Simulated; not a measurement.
Kinetic energies: the exact non-interacting value of the Kohn-Sham orbitals and orbital-free approximations, as 100 (|E| - |E exact|)/|E exact|, negative where the magnitude is too small. Species: Be3+ 1s1; Pm15+ [Kr] 4d10; Og [Rn] 5f14 6d10 7s2 7p6. Calculated with a radial shooting solver on a logarithmic mesh with Libxc functionals: non-relativistic Kohn-Sham, exchange-only PBE, spin-polarised, spherical densities, point nucleus. Every spin shell is full or empty, so the densities are truly spherical. Functionals are evaluated on that one density, not self-consistently.

| functional | Be3+ | Pm15+ | Og |
|---|---|---|---|
| exact (hartree) | 7.97457 | 9587.66 | 46322.0 |
| Thomas-Fermi | -8.43 | -5.07 | -4.08 |
| von Weizsacker | 0.00 | -60.69 | -68.94 |
| TF + vW | +91.57 | +34.24 | +26.98 |
| TF + vW/9 | +2.68 | -0.70 | -0.63 |
| TF + vW/5 | +11.57 | +2.79 | +2.13 |
| APBEK | +2.03 | +0.07 | +0.04 |
| revAPBEK | +2.93 | +0.23 | +0.15 |
| Perdew 92 | +2.70 | -0.69 | -0.62 |
| Thakkar | +2.39 | -0.67 | -0.89 |
| Pearson | -2.39 | -0.92 | -0.74 |
| LKT | +62.48 | +17.99 | +13.75 |
| PG1 | +55.14 | +14.11 | +10.68 |
| DePristo-Kress | +2.80 | -0.16 | -0.22 |
| Ernzerhof | +6.56 | -0.44 | -0.46 |

Timing: 3 timed runs behind this needed 0.04 to 0.28 s of wall time each, on one thread (processor not recorded).
